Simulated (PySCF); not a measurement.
Species: Cu(CNMe)Me, C3H6CuN (singlet state).
Structure used (PBE0-D3(BJ)/def2-SVP), in Å, numbered top down from 1:
```xyz
11
C3H6CuN angstrom
Cu     0.0213   -0.0077   -1.3395
C      0.0212   -0.0116    0.5151
N      0.0111   -0.0111    1.6820
C     -0.0009   -0.0104    3.0874
H     -0.5377    0.8752    3.4577
H      1.0288    0.0077    3.4721
H     -0.5065   -0.9136    3.4590
C      0.0155   -0.0045   -3.2653
H     -1.0091   -0.0126   -3.6787
H      0.5357   -0.8857   -3.6819
H      0.5188    0.8889   -3.6771
```

Theory: PySCF 2.14.0, density-fitted response routines, TDDFT wB97X-D/def2-SVPD, vertical, gas phase, core orbitals frozen in the response.

Transition dipole moments from the ground state, in atomic units and in the frame of the coordinates above (overall signs are arbitrary), for the states with f of 0.002 or more among the lowest 14:

```tsv
state	E (hartree)	μx	μy	μz
S1	0.1451	0.582	-0.208	-0.008
S2	0.1451	0.208	0.583	-0.002
S8	0.1871	-0.053	0.183	0.000
S9	0.1871	0.183	0.053	0.002
S10	0.1996	-0.001	-0.006	-0.287
S13	0.2297	0.002	-0.003	1.642
S14	0.2330	-0.028	0.004	0.736
```

Q: Work out the oscillator strengths.

A: f = (2/3) ΔE |μ|² with ΔE in hartree (27.2114 eV).

```csv
state,|μ|² (au),|μ| (D),f
S1,0.383,1.57,0.037
S2,0.383,1.57,0.037
S8,0.036,0.48,0.005
S9,0.036,0.48,0.005
S10,0.082,0.73,0.011
S13,2.697,4.17,0.413
S14,0.542,1.87,0.084
```

Q: What is the point group, and which symmetry does each of these states have?

A: C3v. The ground state is totally symmetric, so the direction of μ fixes the label. Polarised along the main axis, so A1: S10, S13 and S14. Polarised across the main axis, so E: S1, S2, S8 and S9.

Q: What angle do the transition dipoles of S10 and S13 make?

A: |cos θ| = |μa·μb| / (|μa| |μb|) = 1.00, so θ ≈ 1° (taken between 0 and 90°, since the signs are arbitrary).

Q: How is the summed strength of these states shared among x, y and z?

A: (2/3) Σ ΔE μα² gives 0.042 for x, 0.042 for y and 0.508 for z, 0.591 in all.

Q: What peak molar absorption coefficient would the strongest computed level give as a lone Gaussian band 0.3 eV wide at half height?

A: ε(max) = 2.175×10⁸ f / FWHM, with the width in cm⁻¹. S13: 2.175×10⁸ × 0.4129 / 2420 ≈ 37000 L mol⁻¹ cm⁻¹.

S1/S2 and S8/S9 coincide within about 0.01 eV; within a degenerate level the directions of the single components are arbitrary.

The run took 36 s of wall time (grids of density and orbitals included) on Arm Neoverse V2, one thread, no GPU, shared host, and the process peaked at 0.82 GiB of memory.
